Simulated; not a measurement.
Reactions of GeH$_{6}$OSSi, SMILES `O[SiH2][S][GeH3]`.

Isolated molecules relaxed with PBE0-D4/def2-TZVP; ΔE leaves out vibrations. CCSD(T)/CBS is the MP2 limit (def2-TZVPP, def2-QZVPP) plus CCSD(T) − MP2 in def2-TZVPP, frozen cores. This one scheme is used for every species, atoms too. For atomizations the MP2-based limit and the directly extrapolated one differ by several kJ/mol either way, and by 10 to 25 for some Ge, Se and Sn compounds, so smaller differences from it don't rank the levels. Functionals use def2-TZVPP. B3LYP here is the variant with VWN-RPA as its local correlation; programs differ in this. Open shells (•) are unrestricted, without spin–orbit coupling. Spin–orbit coupling would lower the free atoms: a little for O, S, Si; clearly for Ge. def2 core potentials past Kr. Bonds to Ge, I are less sure, by a few kJ/mol each and by 10 to 20 or more in all where they break to atoms, as the def2 sets lack core-valence functions. Scalar relativity is left out up to krypton. One conformer a species, not always the lowest.

| reaction | HF/CBS(def2) (eV) | ωB97M-V (eV) | B3LYP-D4 (eV) | CCSD/CBS(def2) (eV) |
| --- | --- | --- | --- | --- |
| `O[SiH2][S][GeH3]` + `C[SiH](O)F` → `C[SiH](F)O[SiH2]O` + `[SH][GeH3]` | -0.87 | -0.61 | -0.65 | -0.64 |
| `O[SiH2][S][GeH3]` + HI → `[GeH3][S][SiH2]I` + H₂O | 0.28 | 0.16 | 0.16 | 0.08 |
| `O[SiH2][S][GeH3]` + H–F → `F[SiH2][S][GeH3]` + H₂O | -0.52 | -0.45 | -0.46 | -0.45 |
| `O[SiH2][S][GeH3]` + `[OH][GeH3]` → `[OH][GeH2][GeH3]` + `O[SiH2]S` | 0.28 | 0.20 | 0.17 | 0.19 |
| `O[SiH2][S][GeH3]` → `S[SiH2][O][GeH3]` | -0.07 | 0.09 | 0.07 | 0.08 |
| `O[SiH2][S][GeH3]` → `O[SiH2]S` + `[GeH2]` | 1.94 | 2.15 | 2.08 | 2.19 |
| `O[SiH2][S][GeH3]` + H₂ → `[SiH3][S][GeH3]` + H₂O | 0.72 | 0.82 | 0.81 | 0.76 |
| `O[SiH2][S][GeH3]` + `N=C1O[SiH2]1` → `[GeH3]/[N]=C1\O[SiH2]1` + `O[SiH2]S` | 0.33 | 0.38 | 0.35 | 0.37 |
| `O[SiH2][S][GeH3]` → Ge• + 6 H• + O• + S• + Si• | 23.34 | 32.19 | 31.92 | 31.93 |
| `O[SiH2][S][GeH3]` + NH₃ → `N[SiH2][S][GeH3]` + H₂O | 0.50 | 0.45 | 0.45 | 0.42 |

Problem. Give the CCSD(T)/CBS values in the same order. (Best estimate.)

Solution. The program gave: -0.60, 0.05, -0.44, 0.20, 0.10, 2.25, 0.78, 0.36, 32.37, 0.42 eV.

Largest T1 diagnostic: 0.017, for `N=C1O[SiH2]1`.

Wall-clock times of runs on species here (2 to 13 atoms): PBE0-D4/def2-TZVPP single point (20 runs), 0.05 to 11 s each on 2 to 4 threads, plus one NVIDIA H100 GPU for one of the runs; B97M-V/def2-TZVPP single point (19 runs), 0.15 to 20 s each on 2 to 4 threads; PBE0-D4/def2-TZVP relaxation (20 runs), 0.15 s to 3.9 min each on 2 to 4 threads, plus one NVIDIA H100 GPU for one of the runs; PBE0-D4/def2-TZVP vibrational analysis (19 runs), 0.15 s to 6.4 min each on 2 to 4 threads. They ran on various AMD EPYC, Arm Neoverse and Intel Xeon processors (where recorded). Some hosts and some GPUs were shared, and the program was a development build.
